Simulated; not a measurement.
```yaml
crystal:
  periodic: [false, false, false]
  atoms:
    - {symbol: N, position_ang: [1.848243, -1.781885, 0.779716]}
    - {symbol: C, position_ang: [1.091669, -0.927186, 0.626826]}
    - {symbol: Ge, position_ang: [-0.165719, 0.506059, 0.336312]}
    - {symbol: S, position_ang: [-1.674479, -0.135767, -1.138605]}
    - {symbol: H, position_ang: [0.655614, 1.702119, -0.147574]}
    - {symbol: H, position_ang: [-0.895171, 0.755351, 1.654180]}
    - {symbol: H, position_ang: [-0.798959, -0.186689, -2.156555]}
basis:
  gaussian: {orbitals: pcseg-2}
magnetization: {spin_polarized: true, initial_magnetization: 1}
hamiltonian: {xc: {name: HF}}
output: {forces: true}
```

```sh
$ dft run in.yaml --threads 2 --pin off --events-out ev --progress --plain --max-ram 4352MiB
```

Output, abridged:

```
Error: a molecule whose nuclei and cores have a total charge of 64 cannot have a net charge of 0 together with 1 unpaired electrons
```

(1) What is wrong with this run?

Results:

(1) The number of unpaired electrons doesn't fit the electron count. The input was rejected before any iteration.
